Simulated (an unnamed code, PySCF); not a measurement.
Energy difference 4 R1 → 2 P1 + P2, each structure at its B3LYP-D3(BJ)/def2-SVP stationary point, reached from a drawn start (curvature not checked).
R1, AlBr2 (SMILES [Br][Al][Br]) (charge 0, multiplicity 2):
```xyz
3

Al     0.0037     0.0051    -0.7631
Br     1.9737    -0.0063     0.3911
Br    -1.9774     0.0012     0.3720
```
P1: AlBr (SMILES [Al][Br]), charge 0, multiplicity 1.
P2, Al2Br6 (SMILES [Br][Al-]1([Br])[Br+][Al-]([Br])([Br])[Br+]1) (charge 0, multiplicity 1):
| atom | x (Å) | y (Å) | z (Å) |
|---|---|---|---|
| Al | 1.6908 | -0.0016 | 0.0012 |
| Al | -1.6908 | 0.0016 | -0.0010 |
| Br | 0.0016 | 1.7788 | 0.0051 |
| Br | -0.0017 | -1.7788 | -0.0021 |
| Br | 2.7770 | -0.0066 | 1.9699 |
| Br | 2.7761 | 0.0014 | -1.9679 |
| Br | -2.7795 | -0.0014 | 1.9663 |
| Br | -2.7736 | 0.0066 | -1.9715 |

```tsv
level	reaction energy (kJ/mol)	minus CCSD(T)/def2-TZVPP	cost
HF/def2-TZVPP	-292.8	185.6	-
HF/def2-QZVPP	-288.9	189.5	-
SVWN5/def2-TZVPP	-477.7	0.7	×0.8
BLYP/def2-TZVPP	-381.9	96.5	×1
BLYP-D4/def2-TZVPP	-436.8	41.6	×1
r2SCAN/def2-TZVPP	-388.3	90.1	×2
r2SCAN-D3(BJ)/def2-TZVPP	-397.1	81.3	×2
B3LYP-D3(BJ)/def2-TZVPP	-453.8	24.6	×3
B3LYP-D4/def2-TZVPP	-449.8	28.6	×3
PBE0/def2-TZVPP	-412.5	66.0	×3
PBE0-D3(BJ)/def2-TZVPP	-438.4	40.0	×3
M06-2X/def2-TZVPP	-438.2	40.2	-
wB97X-V/def2-TZVPP	-482.8	-4.3	×4
wB97M-V/def2-TZVPP	-517.8	-39.4	×6
MP2/def2-SVP	-454.0	24.4	-
MP2/def2-QZVPP	-475.6	2.8	×6
SCS-MP2/def2-SVP	-464.3	14.1	-
CCSD/def2-SVP	-468.1	10.3	-
CCSD/def2-TZVPP	-469.6	8.8	-
CCSD(T)/def2-TZVPP	-478.4	0.0	×200*
```

 The comparison column counts from a level with limits of its own.

P less R. No zero-point or thermal terms; singlets are restricted closed shells; open shells are unrestricted; no spin–orbit coupling.

Correlated levels freeze the cores. In cc and def2 sets filled d and f shells under p-block atoms count as core.

Run with the unnamed code (Gaussian basis) for Hartree–Fock, density functionals and correlated methods; PySCF for M06-2X and the D3/D4 terms. All values are computed, each at the level named.

Costs are rough ratios of core time to PBE/def2-TZVPP (about 25 s over the structures, on one shared machine); a dash marks a level with no comparable run of its own. A star marks coupled-cluster runs past 200 virtual orbitals, where the program's memory plan changes under this machine's limit, so their costs aren't comparable with smaller runs.

The unnamed code is a first-principles code.
